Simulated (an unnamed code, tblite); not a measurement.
Cost and result up the ladder for `CC(C)(C(=O)c1ccccc1)S(C)(=O)=O` (29 atoms). The state is a singlet with charge 0. Geometry: PBE0-D4/def2-SVP.

Cartesian coordinates in Å:
```
C 2.168 -1.285 -0.974
C 0.742 -0.777 -0.791
C 0.321 0.081 -1.980
C 0.605 -0.110 0.595
O 1.259 -0.553 1.516
C -0.232 1.107 0.801
C -1.533 1.253 0.302
C -2.258 2.406 0.590
C -1.691 3.424 1.356
C -0.401 3.276 1.866
C 0.318 2.115 1.605
S -0.397 -2.230 -0.830
C 0.174 -3.353 0.429
O -1.724 -1.757 -0.425
O -0.222 -2.879 -2.129
H 2.528 -1.807 -0.078
H 2.216 -1.950 -1.848
H 2.837 -0.429 -1.151
H 0.558 -0.447 -2.914
H -0.750 0.314 -1.982
H 0.876 1.031 -1.958
H -1.992 0.435 -0.255
H -3.280 2.507 0.217
H -2.261 4.332 1.567
H 0.042 4.066 2.477
H 1.319 1.972 2.017
H -0.601 -4.131 0.461
H 1.136 -3.781 0.128
H 0.246 -2.830 1.389
```

The unnamed code on 4 threads of AMD EPYC 7R43 on a shared host; xTB runs through tblite. Times are rough, summed over both states, and most runs start from the orbitals of an earlier one. PBE0-D4/def2-SVP serves as the yardstick here, not as an exact answer. The other state is a doublet.

The xTB rows come from tblite.

Raw xTB energies of ions are shifted by several eV.

| level | functions | wall time | vertical IE (eV) | difference from PBE0-D4/def2-SVP (eV) |
| --- | --- | --- | --- | --- |
| GFN2-xTB | 79 | - | 13.29 | 4.17 |
| GFN1-xTB | 93 | - | 14.62 | 5.50 |
| PBE-D4/def2-SVP | 284 | 47 s | 8.53 | -0.59 |
| PBE0-D4/def2-SVP | 284 | 1.7 min | 9.12 | 0.00 |
